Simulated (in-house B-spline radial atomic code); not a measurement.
Checks on a self-consistent run for Es4+, [Rn] 5f9. Method: Dirac-Hartree-Fock, average of configuration, Fermi nucleus of rms radius 5.85048 fm. Calculated with a radial B-spline atomic code at the basis-set limit.

```
orbital       q       ε (Eh)     <1/r>         <r²>  small-component weight
  1s1/2       2  -5127.13566   140.529  0.000211475                 0.15142
  2s1/2       2   -994.22322   36.1681   0.00307357                0.036255
  2p1/2       2   -960.41837   36.1459   0.00208318                0.036457
  2p3/2       4   -756.29537   24.8113   0.00323713                0.029826
  3s1/2       2   -261.44868   13.0427    0.0199308                 0.01259
  3p1/2       2   -245.99215   12.9494    0.0177836                0.012557
  3p3/2       4   -197.62802   9.95099    0.0237863                 0.01062
  3d3/2       4   -173.72285   9.83341    0.0177286                0.010475
  3d5/2       6   -164.42359   9.27698    0.0193044                 0.01001
  4s1/2       2    -72.47040   5.58305     0.091002               0.0046761
  4p1/2       2    -65.29030   5.47408    0.0899925               0.0045782
  4p3/2       4    -52.06871   4.47619     0.115001               0.0038806
  4d3/2       4    -40.75786   4.29528     0.112385               0.0036497
  4d5/2       6    -38.38361   4.09971     0.120105               0.0034774
  5s1/2       2    -18.55933   2.49952     0.378553                0.001565
  5p1/2       2    -15.53497   2.38901     0.404899               0.0014666
  5p3/2       4    -12.16478   2.01912     0.514696               0.0012136
  4f5/2       6    -23.47417    3.8459     0.109523               0.0031112
  4f7/2       8    -22.82740   3.77275     0.113111               0.0030399
  5d3/2       4     -7.63217   1.79936     0.626639              0.00099928
  5d5/2       6     -7.11557   1.72227      0.67245              0.00093836
  6s1/2       2     -4.20205   1.06331      1.78842              0.00039637
  6p1/2       2     -3.17346  0.968977      2.12088              0.00033807
  6p3/2       4     -2.53947  0.811925       2.8254              0.00025148
  5f5/2  3.8571     -2.18940    1.2709       1.2527              0.00054473
  5f7/2  5.1429     -2.11495   1.23932      1.31628              0.00052162
```

Electron-electron repulsion V_ee = 11839.4612 hartree.

Problem. What total energy follows from the eigenvalues?

Solution. The eigenvalues count the repulsion twice, so E = Σqε - V_ee = -22110.457 - 11839.461 = -33949.918 hartree; the run printed -33949.918.

Problem. Does the Dirac virial theorem hold?

Solution. For a point nucleus E = -2c²Σq·w, with w the small-component weight. Here Σq·w = 0.9026 and c = 137.0360, so the ratio E/(-2c²Σq·w) is 1.001489; the finite nucleus accounts for the departure from 1.

Problem. What diamagnetic shielding (Lamb formula) and susceptibility (Langevin formula) do the radii give?

Solution. σ = (α²/3)Σq<1/r> = 900.743/(3·137.036²) = 15989 ppm, and χ = -0.79199×10⁻⁶·Σq<r²> = -35.5×10⁻⁶ cm³/mol with Σq<r²> = 44.824 bohr². Both are non-relativistic formulas without the paramagnetism of open shells; for so heavy an element the full relativistic shielding is larger by tens of per cent and can be twice as large.

Cost: a run of the calculation behind this needed 1.6 s on one thread (processor not recorded).
